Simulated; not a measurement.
Basis-set extrapolation for `[SiH3]C1O[SiH2]O1` (PBE0-D4/def2-TZVP geometry, frozen core). Multiplicity 1, RHF reference.

```
                      def2-TZVPP   def2-QZVPP
                 HF  -769.091687  -769.119188
    MP2 correlation    -0.873439    -0.940425
CCSD(T) correlation    -0.950133      not run
```

Energies in hartree. Use E(X) = E(∞) + A·exp(−7.88·√X) for Hartree–Fock and E(X) = E(∞) + B·X^(−2.97) for correlation, with X = 3 and 4, and add CCSD(T) minus MP2 of the smaller set to the MP2 limit.

Task: What is the CCSD(T) energy at the basis-set limit?

Result: HF limit: -769.119188 + (-0.027501) × 0.13774 = -769.12298. MP2 limit: -0.940425 + (-0.066986) × 0.74074 = -0.99004. Higher-order term: -0.950133 − (-0.873439) = -0.07669. Total: -770.18971 hartree, 4.02 eV below CCSD(T)/def2-TZVPP.

Wall times of runs on this molecule (11 atoms): PBE0-D4/def2-TZVPP single point, 2.5 s; CCSD(T)/def2-TZVPP single point, 2.1 min. They ran on 4 threads of Arm Neoverse V2. The hosts were shared with other jobs. The program was a development build.
